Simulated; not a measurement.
Reaction (redistribution): `COB(N)O` + `[CH3][In]([F])[TeH]` → `NB(O)[TeH]` + `C[O][In]([CH3])[F]`

Computed with an electronic-structure code on PBE0-D4/def2-TZVP structures; ΔE is electronic, products minus reactants. CBS: MP2 limit from def2 TZ/QZ plus the TZ coupled-cluster correction, frozen cores. Functionals use def2-TZVPP. def2 core potentials past Kr. For In, Te outer-core shells are correlated without core-valence functions, which leaves a few kJ/mol of doubt a bond. Each species was taken in one conformer, which may not be the lowest.

`COB(N)O`:

Cartesian coordinates in Å:
```
C -0.641 0.830 1.186
O -0.256 -0.473 0.834
B 0.299 -0.737 -0.396
N 0.521 0.250 -1.377
O 0.652 -2.034 -0.673
H -1.412 1.219 0.511
H -1.053 0.802 2.195
H 0.212 1.518 1.182
H 0.295 1.219 -1.265
H 0.928 0.016 -2.264
H 0.454 -2.611 0.067
```

`[CH3][In]([F])[TeH]`:

Cartesian coordinates in Å:
```
C -1.082 -0.731 1.021
In 0.255 0.178 -0.371
F -0.273 -0.034 -2.250
Te 2.532 1.579 -0.240
H -0.719 -0.621 2.041
H -2.059 -0.257 0.922
H -1.174 -1.788 0.770
H 2.520 1.674 -1.894
```

`NB(O)[TeH]`:

Cartesian coordinates in Å:
```
N 0.436 0.901 -0.142
B -0.051 -0.334 0.309
O 0.195 -0.857 1.545
Te -1.303 -1.613 -0.952
H 1.013 1.507 0.417
H 0.240 1.261 -1.057
H 0.744 -0.308 2.111
H -1.275 -0.558 -2.230
```

`C[O][In]([CH3])[F]`:

Z-matrix (Å, degrees):
```
C
O 1 1.408
H 1 1.097 2 109.7
H 1 1.096 2 113.4 3 -120.9
H 1 1.097 2 109.7 3 118.3
In 2 1.966 1 122.6 3 120.8
F 6 1.965 2 106.1 1 0.0
C 6 2.116 2 132.7 1 -179.9
H 8 1.088 6 108.8 2 -174.6
H 8 1.089 6 109.5 2 -54.2
H 8 1.089 6 109.3 2 65.3
```

CCSD(T)/CBS gives +1.87 eV.

(1) Another level gave +1.79 eV. Which?
A. RPA@PBE/def2-TZVPP
B. LDA (SPW92)/def2-TZVPP
C. B97M-V/def2-TZVPP
D. HF/def2-TZVPP

Largest T1 diagnostic among the species: 0.016.

Answers

(1) A. RPA@PBE/def2-TZVPP 1.79, LDA (SPW92) 1.97, HF/def2-TZVPP 2.17, B97M-V 1.90 eV.

In def2-TZVPP, CCSD(T) changes the Hartree–Fock value by −0.29 eV (the triples alone add −0.05 eV) and MP2 changes it by −0.29 eV. From PBE to PBE0 (25 % exact exchange), in def2-TZVPP and without D4, ΔE moves by +0.13 eV. Leaving LDA and LC-ωPBE aside and taking each functional with its dispersion term where it has one, the values, not all of them listed here, spread over 0.31 eV, from revPBE-D4 to BHLYP-D4. LDA lies +0.14 eV from PBE without D4.

CCSD(T)/CBS has its own doubt, a few kJ/mol and more with outer-core shells, so smaller differences from it don't rank the levels.

Wall times of runs on species here (8 to 11 atoms): revPBE-D4/def2-TZVPP single point (4 runs), 1.6 to 2 s each; LC-wPBE/def2-TZVPP single point (4 runs), 2.1 to 2.8 s each; PBE0-D4/def2-TZVPP single point (4 runs), 2 to 3.1 s each; B97M-V/def2-TZVPP single point (4 runs), 7.5 to 11 s each; PBE0-D4/def2-TZVP relaxation (4 runs), 19 to 54 s each; CCSD(T)/def2-TZVPP single point (4 runs), 2 to 5.6 min each. They ran on 2 to 4 threads of AMD EPYC 7R43 or Arm Neoverse V2 (where recorded). Some hosts were shared, so the times are rough. The program was a development build.
